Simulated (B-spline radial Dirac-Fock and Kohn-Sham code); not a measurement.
**2s emission of Hs**

System: the free hassium atom, [Rn] 5f14 6d6 7s2 (predicted ground configuration).

Input file task.json (cfg lists n, l and occupation; rrms is the nuclear radius in fm):

```json
{"items": [{
  "Z": 108,
  "q": 0,
  "cfg": [[1, 0, 2], [2, 0, 2], [2, 1, 6], [3, 0, 2], [3, 1, 6], [3, 2, 10], [4, 0, 2], [4, 1, 6], [4, 2, 10], [4, 3, 14], [5, 0, 2], [5, 1, 6], [5, 2, 10], [5, 3, 14], [6, 0, 2], [6, 1, 6], [6, 2, 6], [7, 0, 2]],
  "A": 269,
  "rrms": 5.9666,
  "do": ["binding", "quiet", "decay"],
  "holes": ["K", "L1", "L2", "L3", "M1", "M2", "M3", "M4", "M5", "N1", "N2", "N3", "N4", "N5", "N6", "N7"]
}]}
```

Launch: `python xray_run.py task.json out`

Method: independent-particle radiative and Coulomb Auger rates from relativistic LDA hole-state orbitals, with Dirac-Fock energies. Computed with a B-spline atomic structure program.

```tsv
line	multipole	energy (eV)	width (meV)	share (%)
L1-L3	E1	9775.2	815	14.0
Lβ4	E1	25960.4	2190	37.5
Lβ3	E1	28064.9	1050	18.0
L1-M4	E2	28810.9	141	2.42
L1-M5	E2	29183.6	207	3.54
Lγ2	E1	32366.3	613	10.5
Lγ3	E1	32961.2	384	6.59
L1-N4	E2	33323.2	27.6	0.473
L1-N5	E2	33423.2	44.6	0.764
L1-N6	E3	33900.3	0.784	0.0134
L1-N7	E3	33928.5	0.929	0.0159
L1-O2	E1	34205.1	173	2.97
Lγ4	E1	34367.2	113	1.93
L1-O4	E2	34518.4	6.20	0.106
L1-O5	E2	34542.2	10.2	0.174
L1-P2	E1	34691.3	35.2	0.603
L1-P3	E1	34722.6	20.3	0.348
```

The listed lines hold 100.0 % of the radiative rate. The radiative width is 5.83 eV in the length form and 5.90 eV in the velocity form; the two differ because the transition energies are not eigenvalue differences of the potential that gave the orbitals.
